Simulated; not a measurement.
Species: Th48+. Configuration: [Kr] 4d5 5s1 (not the ground configuration).

Calculated with a radial shooting solver on a logarithmic mesh with Libxc functionals: scalar-relativistic Kohn-Sham, r2SCAN, spin-polarised, spherical densities, finite nucleus; open shells are filled with parallel spins first (spin-orbit coupling, left out, can overturn this in heavy ions); meta-GGA in the generalised Kohn-Sham scheme; Fermi nuclear charge, rms radius 5.7848 fm.

Energy parts (Ry):
part                        energy
total                  -49631.6164
kinetic                 58324.0658
electron-nucleus      -117586.4854
Hartree                 10343.6888
exchange-correlation     -712.8856

Orbitals (lengths in bohr, moments of r in powers of bohr):
| orbital | occ. | eigenvalue (Ry) | <1/r> |
|---|---|---|---|
| 1s up | 1 | -8262.381 | 117.9 |
| 1s down | 1 | -8262.332 | 117.9 |
| 2s up | 1 | -1677.628 | 27.81 |
| 2s down | 1 | -1676.807 | 27.82 |
| 2p up | 3 | -1433.089 | 23.49 |
| 2p down | 3 | -1432.401 | 23.50 |
| 3s up | 1 | -547.8416 | 10.39 |
| 3s down | 1 | -547.6138 | 10.39 |
| 3p up | 3 | -478.9215 | 9.171 |
| 3p down | 3 | -478.6251 | 9.172 |
| 3d up | 5 | -418.4028 | 8.516 |
| 3d down | 5 | -417.7939 | 8.513 |
| 4s up | 1 | -247.0636 | 4.916 |
| 4s down | 1 | -245.2093 | 4.909 |
| 4p up | 3 | -221.9726 | 4.455 |
| 4p down | 3 | -220.1518 | 4.446 |
| 4d up | 5 | -197.7943 | 4.142 |
| 4d down | 0 | -195.9296 | 4.142 |
| 5s up | 1 | -138.1785 | 2.787 |
| 5s down | 0 | -136.1486 | 2.801 |

The highest occupied level is 5s up at -1880.0 eV. The configuration is held as typed, so some empty levels lie below it. Summed over all electrons, <r^2> = 2.296 bohr^2, which gives a Langevin (diamagnetic) susceptibility term of -1.82 x 10^-6 cm^3/mol. The spin density at the nucleus is 11332 e/bohr^3 (1s 40, 2s -198, 3s 82, 4s 84, 5s 11324). Spin moment in Bohr magnetons: 6.

Run time: the calculation behind this needed 0.17 s of wall time on one thread (processor not recorded).
